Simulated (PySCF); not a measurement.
CH3Mg, charge +1. Atoms are numbered in the order given.

```xyz
5

Mg     0.0000     0.0000    -0.9302
C      0.0000     0.0000     1.1336
H     -0.9019     0.5207     1.4539
H      0.9019     0.5207     1.4539
H      0.0000    -1.0415     1.4539
```
Charge +1, spin multiplicity 1.

Geometry: PBE0-D3(BJ)/def2-TZVP. The spin state was assumed, not searched. The isomer is the one that the SMILES or the coordinates give; other isomers of the formula were not compared.

These are ωB97X/def2-TZVPD run with PySCF values and carry that method's errors.

Mulliken values depend strongly on the basis, most of all with diffuse functions as here. ESP charges are fitted to the potential on shells at 1.4 to 2.0 van der Waals radii. Atomic charges (e):

```tsv
atom	meta-Löwdin	IAO	ESP fit	Mulliken
Mg1	1.30	[?]	1.42	1.05
C2	-0.74	[?]	-1.95	-1.15
H3	0.15	[?]	0.51	0.37
H4	0.15	[?]	0.51	0.37
H5	0.15	[?]	0.51	0.37
```

Question: Complete the blanks. (An estimate is asked for; the answer gives what the named calculation found.)

Answer: 
- Mg1, IAO: 1.36
- C2, IAO: -0.89
- H3, IAO: 0.18
- H4, IAO: 0.18
- H5, IAO: 0.18
